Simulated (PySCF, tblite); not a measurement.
Isomers of C3H6OSi. Computed values, GFN2-xTB/tblite, gas phase, harmonic and unscaled. Errors from tens to a few hundred cm⁻¹ against measured bands are possible. Modes of hydrogen on silicon can be 10 to 20 % off. One conformer each.

Electronic energies: PBE0/pcSseg-1 single points on the GFN2-xTB geometries (PySCF, gas phase).

```tsv
SMILES	electronic energy, lowest = 0 (kJ/mol)
O=C[SiH]1CC1	162.0
O[Si@@H]1C=CC1	0.0
O=C1CC[SiH2]1	98.3
C#CC[SiH2]O	86.7
C[Si@H]1C=CO1	27.9
CC#C[SiH2]O	42.6
```

Q: How do GFN2-xTB zero-point energies change the relative energies?

A: 
| SMILES | ZPE (kJ/mol) | of it from modes above 1550 cm⁻¹ | electronic (kJ/mol) | with ZPE, lowest = 0 (kJ/mol) | lowest mode (cm⁻¹) | rings |
| --- | --- | --- | --- | --- | --- | --- |
| O[Si@@H]1C=CC1 | 209.8 | 117.9 | 0.0 | 0.0 | 147 | 1 |
| C[Si@H]1C=CO1 | 209.3 | 115.3 | 27.9 | 27.4 | 112 | 1 |
| CC#C[SiH2]O | 198.8 | 116.9 | 42.6 | 31.5 | 16i | 0 |
| C#CC[SiH2]O | 197.4 | 118.8 | 86.7 | 74.3 | 47 | 0 |
| O=C1CC[SiH2]1 | 205.0 | 109.9 | 98.3 | 93.5 | 28 | 1 |
| O=C[SiH]1CC1 | 206.9 | 114.2 | 162.0 | 159.1 | 102 | 1 |

The zero-point energies span 12.4 kJ/mol, from `C#CC[SiH2]O` to `O[Si@@H]1C=CC1`. Slightly imaginary modes are left out of the zero-point energy: `CC#C[SiH2]O` 15.9i cm⁻¹. The order is unchanged.

Q: And how do the electronic energies of GFN2-xTB itself compare?

A: `O[Si@@H]1C=CC1` 27.6; `C[Si@H]1C=CO1` 52.8; `CC#C[SiH2]O` 0.0; `C#CC[SiH2]O` 32.4; `O=C1CC[SiH2]1` 97.7; `O=C[SiH]1CC1` 237.8 kJ/mol, lowest = 0. Against the energies above, taken from the same isomer `O[Si@@H]1C=CC1`, the largest difference is 81.9 kJ/mol.

Q: What do entropy and thermal enthalpy add at 298.15 K and 1 bar (rigid rotor, harmonic oscillator, one conformer each)?

A: 
| SMILES | point group | symmetry number | S (J/(mol K)) | H − H(0) (kJ/mol) | ZPE + H − H(0) − TS (kJ/mol) |
| --- | --- | --- | --- | --- | --- |
| O[Si@@H]1C=CC1 | C1 | 1 | 318.5 | 18.49 | 133.4 |
| C[Si@H]1C=CO1 | C1 | 1 | 325.5 | 19.14 | 131.4 |
| C#CC[SiH2]O | C1 | 1 | 349.4 | 21.93 | 115.2 |
| O=C1CC[SiH2]1 | Cs | 1 | 328.0 | 18.42 | 125.7 |
| O=C[SiH]1CC1 | Cs | 1 | 330.6 | 19.50 | 127.9 |

Not tabulated: `CC#C[SiH2]O` (lowest mode only 16i cm⁻¹).

Wall-clock times with 11 atoms in the input: PBE0/pcSseg-1 NMR shielding in PySCF (6 runs), 11 to 24 s each. They ran on one thread of Arm Neoverse N1 or Arm Neoverse V1. The times give a sense of scale. The hosts were shared with other jobs, which can slow a run.
